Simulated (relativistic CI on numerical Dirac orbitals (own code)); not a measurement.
Method of calculation: Dirac-Coulomb-Breit CI, orbitals from a KLI potential per configuration, model QED (radiative potential, 1s self-energy scaled to tabulated hydrogen-like ionisation energies), unscaled Slater integrals (own radial code, finite nucleus).

Configurations in the expansion (outside the closed core [Ne]): 3s²3p⁶3d⁷, 3s²3p⁵3d⁸, 3s²3p⁴3d⁹, 3s3p⁶3d⁸, 3p⁶3d⁹, 3s3p⁵3d⁹, 3s²3p⁶3d⁶4s, 3s²3p⁶3d⁶4p, 3s²3p⁴3d⁸4s, 3s²3p⁶3d⁶4d, 3s²3p⁵3d⁷4s, 3s²3p⁶3d⁶4f, 3s²3p⁴3d⁸4p, 3s²3p⁴3d⁸4d, 3s²3p⁶3d⁵4s², 3s²3p⁵3d⁷4p, 3s3p⁵3d⁸4s, 3s²3p⁶3d⁵4s4p, 3s²3p⁵3d⁷4d, 3s3p⁵3d⁸4p, 3s²3p⁵3d⁷4f, 3s²3p⁶3d⁵4s4d, 3s²3p⁶3d⁶5s, 3s3p⁶3d⁷4s, 3s²3p⁵3d⁶4s², 3s3p⁵3d⁸4d, 3s²3p⁶3d⁶5p, 3s²3p⁶3d⁶5d, 3p⁶3d⁸4s, 3s²3p⁶3d⁶5f, 3s3p⁶3d⁷4p, 3p⁶3d⁸4p, 3s3p⁶3d⁶4s², 3s²3p⁵3d⁷5s. Levels of other configurations are missing.

At this charge energies of transitions that change n are usually good to better than 1 %, and those within a shell (Δn = 0) to a few per cent.

Outline of the computed level scheme of No LXXVIII. Lowest level of each configuration: 3s²3p⁶3d⁷ ⁴F9/2 at 0.00 eV; 3s²3p⁵3d⁸ ⁴G°11/2 at 842.69 eV.

Some strong electric-dipole decays among the lowest 45 levels: 3s²3p⁵3d⁸ ²F°7/2 → 3s²3p⁶3d⁷ ⁴F9/2 (8.1e+12 s⁻¹); 3s²3p⁵3d⁸ ⁴S°3/2 → 3s²3p⁶3d⁷ ⁴P5/2 (6.5e+12 s⁻¹); 3s²3p⁵3d⁸ ²G°7/2 → 3s²3p⁶3d⁷ ⁴F9/2 (6.5e+12 s⁻¹); 3s²3p⁵3d⁸ ²G°9/2 → 3s²3p⁶3d⁷ ²H11/2 (6.5e+12 s⁻¹); 3s²3p⁵3d⁸ ²P°3/2 → 3s²3p⁶3d⁷ ²D5/2 (6.0e+12 s⁻¹); 3s²3p⁵3d⁸ ²P°1/2 → 3s²3p⁶3d⁷ ²P3/2 (5.1e+12 s⁻¹); 3s²3p⁵3d⁸ ²G°7/2 → 3s²3p⁶3d⁷ ²H9/2 (4.4e+12 s⁻¹); 3s²3p⁵3d⁸ ²D°5/2 → 3s²3p⁶3d⁷ ²D5/2 (4.1e+12 s⁻¹).

LS names give the leading component of a level, which can be under half, so a name can repeat, a term be missing and a line seem to break the LS rules.

Run time: the calculation behind this needed 11 s (wall time) on one thread (processor not recorded).
